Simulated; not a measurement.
Reactions of BrGaH2O2 (`[OH][Ga]([OH])[Br]`).

Gas-phase electronic energies from the program, PBE0-D4/def2-TZVP geometries. CCSD(T)/CBS adds triple-zeta CCSD(T) − MP2 to the extrapolated MP2 energy (def2 sets, frozen cores). This one scheme is used for every species. DFT in def2-TZVPP. B3LYP here is the variant with VWN-RPA as its local correlation; programs differ in this. For Br, Ga outer-core shells are correlated without core-valence functions, which leaves a few kJ/mol of doubt a bond. Scalar relativity is left out up to krypton. One conformer a species, not always the lowest.

```
                                                           reaction  B3LYP-D4 (kJ/mol)  MP2/CBS(def2) (kJ/mol)  r2SCAN-D4 (kJ/mol)  CCSD/CBS(def2) (kJ/mol)  CCSD(T)/CBS(def2) (kJ/mol)
`[OH][Ga]([OH])[Br]` + `C=C(F)S` → `[OH][Ga]([SH])[Br]` + `C=C(O)F`                -40                     -30                 -42                      -35                         -34
            `[OH][Ga]([OH])[Br]` + H₂S → `[OH][Ga]([OH])[SH]` + HBr                 37                      36                  36                       37                          36
         `[OH][Ga]([OH])[Br]` + `BO` → `[OH][Ga]([OH])[OH]` + `BBr`                132                     120                 129                      123                         122
            `[OH][Ga]([OH])[Br]` + H₂S → `[OH][Ga]([SH])[Br]` + H₂O                -31                     -36                 -31                      -32                         -33
     `[OH][Ga]([OH])[Br]` + `CBBOC` → `C[O][Ga]([OH])[Br]` + `CBBO`                 10                      11                  11                       11                          11
                  `[OH][Ga]([OH])[Br]` + H₂ → `[OH][GaH][OH]` + HBr                100                     110                 105                       99                         102
 `[OH][Ga]([OH])[Br]` + `O[SiH3]` → `[OH][Ga]([OH])[O][SiH3]` + HBr                 55                      57                  59                       54                          54
```

Largest T1 diagnostic: 0.015, for `[OH][GaH][OH]`.

Wall-clock times of runs on species here (2 to 13 atoms): PBE0-D4/def2-TZVPP single point (18 runs), 0.05 to 11 s each on 2 to 4 threads; r2SCAN-D4/def2-TZVPP single point (18 runs), 0.2 to 11 s each on 2 to 4 threads; CCSD(T)/def2-TZVPP single point (18 runs), 0.1 s to 3 min each on 2 to 4 threads, plus one NVIDIA H100 GPU for 4 of the runs; PBE0-D4/def2-TZVP vibrational analysis (16 runs), 0.15 s to 9.2 min each on 2 to 4 threads, plus one NVIDIA H100 GPU for one of the runs. They ran on various AMD EPYC, Arm Neoverse and Intel Xeon processors (where recorded). Some hosts and some GPUs were shared, and the program was a development build.
